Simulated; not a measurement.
Neutral copernicium, configuration [Rn] 5f14 6d9.5 7s2 7d0.5 (fractional occupations, a model configuration).

All-electron calculation, Dirac Kohn-Sham, PBE, spin-unpolarised, spherical densities, point nucleus; open shells are shared between the two j in proportion to 2j + 1. Program: a radial shooting solver on a logarithmic mesh with Libxc functionals.

Energy parts (Ry):
total: -95048.5141
kinetic: 139271.5560
electron-nucleus: -266710.5039
Hartree: 33803.2627
exchange-correlation: -1412.8290

Orbitals (lengths in bohr, moments of r in powers of bohr; <r^-3> diverges for s and p1/2; r(max) is where P^2 peaks; r(90%) holds 90 % of the orbital's charge):
| orbital | occ. | eigenvalue (Ry) | r(max) | <r^2> | r(90%) | <r^-3> |
|---|---|---|---|---|---|---|
| 1s1/2 | 2 | -14182.84 | 0.005187 | 0.0001385 | 0.0186 | - |
| 2s1/2 | 2 | -2882.470 | 0.03435 | 0.001972 | 0.0647 | - |
| 2p1/2 | 2 | -2790.316 | 0.02249 | 0.001280 | 0.0548 | - |
| 2p3/2 | 4 | -1988.577 | 0.03458 | 0.002434 | 0.0728 | 74070 |
| 3s1/2 | 2 | -771.1631 | 0.09920 | 0.01309 | 0.158 | - |
| 3p1/2 | 2 | -730.6945 | 0.09052 | 0.01150 | 0.151 | - |
| 3p3/2 | 4 | -536.7734 | 0.1139 | 0.01751 | 0.184 | 20130 |
| 3d3/2 | 4 | -480.6359 | 0.08612 | 0.01281 | 0.163 | 3648 |
| 3d5/2 | 6 | -447.7573 | 0.09180 | 0.01432 | 0.171 | 2427 |
| 4s1/2 | 2 | -219.9186 | 0.2200 | 0.05902 | 0.327 | - |
| 4p1/2 | 2 | -200.9945 | 0.2150 | 0.05758 | 0.326 | - |
| 4p3/2 | 4 | -145.7852 | 0.2578 | 0.08178 | 0.387 | 5903 |
| 4d3/2 | 4 | -118.5081 | 0.2438 | 0.07763 | 0.383 | 1046 |
| 4d5/2 | 6 | -109.6627 | 0.2547 | 0.08446 | 0.399 | 670.5 |
| 4f5/2 | 6 | -73.86558 | 0.2082 | 0.07236 | 0.381 | 182.4 |
| 4f7/2 | 8 | -71.26551 | 0.2129 | 0.07535 | 0.388 | 165.1 |
| 5s1/2 | 2 | -56.91713 | 0.4388 | 0.2287 | 0.636 | - |
| 5p1/2 | 2 | -48.65727 | 0.4440 | 0.2386 | 0.653 | - |
| 5p3/2 | 4 | -32.88670 | 0.5246 | 0.3356 | 0.774 | 1678 |
| 5d3/2 | 4 | -21.47370 | 0.5423 | 0.3793 | 0.833 | 268.5 |
| 5d5/2 | 6 | -19.25997 | 0.5648 | 0.4134 | 0.870 | 168.3 |
| 6s1/2 | 2 | -10.33522 | 0.8707 | 0.9551 | 1.30 | - |
| 6p1/2 | 2 | -7.41836 | 0.9174 | 1.102 | 1.41 | - |
| 5f5/2 | 6 | -5.83268 | 0.6084 | 0.5754 | 1.06 | 33.69 |
| 5f7/2 | 8 | -5.36913 | 0.6209 | 0.6039 | 1.09 | 29.92 |
| 6p3/2 | 4 | -4.16778 | 1.114 | 1.698 | 1.76 | 320.2 |
| 6d3/2 | 3.8 | -1.04017 | 1.343 | 3.114 | 2.47 | 30.87 |
| 7s1/2 | 2 | -0.95257 | 2.036 | 6.340 | 3.46 | - |
| 6d5/2 | 5.7 | -0.79919 | 1.429 | 3.696 | 2.71 | 17.55 |
| 7p1/2 | 0 | -0.41005 | 2.447 | 10.66 | 4.60 | - |
| 7p3/2 | 0 | -0.19357 | 3.407 | 22.53 | 6.76 | 16.97 |
| 7d3/2 | 0.2 | -0.03283 | 14.77 | 262.4 | 22.0 | 0.03415 |
| 7d5/2 | 0.3 | -0.03253 | 14.87 | 266.5 | 22.2 | 0.02548 |

The highest occupied level is 7d5/2 at -0.443 eV. The configuration is held as typed, so some empty levels lie below it. The density falls to 0.001 e/bohr^3 at r = 4.17 bohr. Summed over all electrons, <r^2> = 206.2 bohr^2, which gives a Langevin (diamagnetic) susceptibility term of -163 x 10^-6 cm^3/mol.

Cost: the calculation behind this took 0.46 s on one thread (processor not recorded).
